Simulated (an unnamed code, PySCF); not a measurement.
Molecule: C$_{4}$H$_{8}$O, charge 0, multiplicity 1. 
Geometry from a B3LYP-D3(BJ)/def2-TZVP (unnamed code) optimisation:
```
C
H 1 1.0995
C 1 1.5109 2 104.88
O 3 1.2031 1 125.47 2 120.13
H 3 1.1127 4 120.29 1 -179.51
C 1 1.5223 2 109.68 3 121.10
H 6 1.0896 1 111.26 2 -60.31
H 6 1.0910 7 108.64 1 -121.80
H 6 1.0910 7 107.43 8 -116.98
C 1 1.5357 2 107.29 3 -115.92
H 10 1.0904 1 110.34 2 -59.88
H 10 1.0919 11 107.93 1 -122.28
H 10 1.0920 11 108.02 12 -116.69
```
Charge 0, spin multiplicity 1.

Total electronic energies in hartree. Cores are frozen in the correlated levels unless marked. No spin-orbit coupling. No relativistic terms. CBS marks a two-point X^-3 extrapolation of the correlation energy; Hartree-Fock from the larger set. The bracket is a focal-point correction in the basis named.

| level | program | energy (Eh) |
|---|---|---|
| HF/aug-cc-pVTZ | unnamed code | -231.07362 |
| HF-D3(BJ)/def2-TZVPD | PySCF + dftd3 | -231.14776 |
| RI-HF/cc-pVTZ | unnamed code | -231.07115 |
| PBE0/6-31G* | unnamed code | -232.18116 |
| PBE0-D4/def2-TZVPD | unnamed code + dftd4 | -232.27845 |
| BHLYP-D3(BJ)/def2-TZVPD | unnamed code + dftd3 | -232.41923 |
| BHLYP/def2-TZVPD | unnamed code | -232.40752 |
| TPSSh-D3(BJ)/def2-TZVPD | PySCF + dftd3 | -232.57158 |
| r2SCAN0/def2-TZVPD | unnamed code | -232.38388 |
| B2GP-PLYP-D3(BJ)/def2-TZVPD | unnamed code + dftd3 | -232.30372 |
| MP2/cc-pwCVTZ | unnamed code | -232.00371 |
| SCS-MP2/6-31G* | unnamed code | -231.67031 |
| SCS-MP2/cc-pVTZ | unnamed code | -231.98711 |
| CCSD(T) with core electrons/cc-pwCVTZ | unnamed code | -232.32848 |
| RI-MP2/CBS(cc-pVTZ,cc-pVQZ)+[CCSD(T)-MP2]/cc-pVTZ | unnamed code | -232.1881 |

Totals of different functionals don't rank their quality; only differences between species are comparable.
